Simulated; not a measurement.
Fe+, 25 electrons, occupied as [Ne] 3s2 3p5 3d6 4s1 4p1 (not the ground configuration). All-electron calculation, scalar-relativistic Kohn-Sham, MS2 meta-GGA, spin-polarised, spherical densities, finite nucleus; open shells are filled with parallel spins first; meta-GGA in the generalised Kohn-Sham scheme; Fermi nuclear charge, rms radius 3.7377 fm. Program: a radial shooting solver on a logarithmic mesh with Libxc functionals.

Local quantities along the radius. ELF = 1/(1 + alpha^2) is the electron localisation function; alpha = (tau - tau_W)/tau_unif compares the Pauli kinetic energy density with that of the uniform gas (summed over spins). tau is taken from the large components.

r (bohr)	ELF	alpha
0.001935	1.000	0.01573
0.00254	1.000	0.01591
0.003361	1.000	0.01646
0.004412	1.000	0.01742
0.005791	1.000	0.01898
0.007601	1.000	0.02143
0.01006	0.999	0.02542
0.0132	0.999	0.03178
0.01733	0.998	0.04274
0.02274	0.996	0.06313
0.03009	0.989	0.1067
0.0395	0.960	0.2047
0.05184	0.832	0.4489
0.06805	0.493	1.014
0.09004	0.275	1.623
0.1182	0.391	1.249
0.1551	0.691	0.6680
0.2036	0.824	0.4614
0.2694	0.736	0.5982
0.3536	0.296	1.542
0.4642	0.227	1.847
0.6093	0.632	0.7624
0.8061	0.774	0.5403
1.058	0.653	0.7284
1.389	0.339	1.398
1.823	0.217	1.898
2.412	0.439	1.131
3.166	0.635	0.7581
4.156	0.445	1.118
5.455	0.110	2.840
7.217	0.007	12.15
9.473	0.000	89.74

On this mesh the ELF has minima near r = 0.090, 0.41, 1.8 bohr, which separate the shells, and maxima near 0.20 (0.82), 0.81 (0.77), 3.2 (0.64).

Cost: the run behind this took 0.19 s (wall time) on one thread of Arm Neoverse N1. The host was shared with other jobs.
